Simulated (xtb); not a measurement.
xtb was given this input:
```
$ xtb mol.xyz --gfn 2 --chrg -1 --opt --json

# file mol.xyz
3

F      0.00419878     0.02922881    -1.13024438
H      0.03894366    -0.02979856    -0.02555801
F     -0.02429998    -0.04056569     1.09560146
```

Task: Estimate the HOMO-LUMO gap that GFN2-xTB (xtb 6.7.1) returns for this input.

Result: 17.43 eV

Task: Give the total energy at the end of the optimisation at the level GFN2-xTB.

Result: -10.203269 Ha
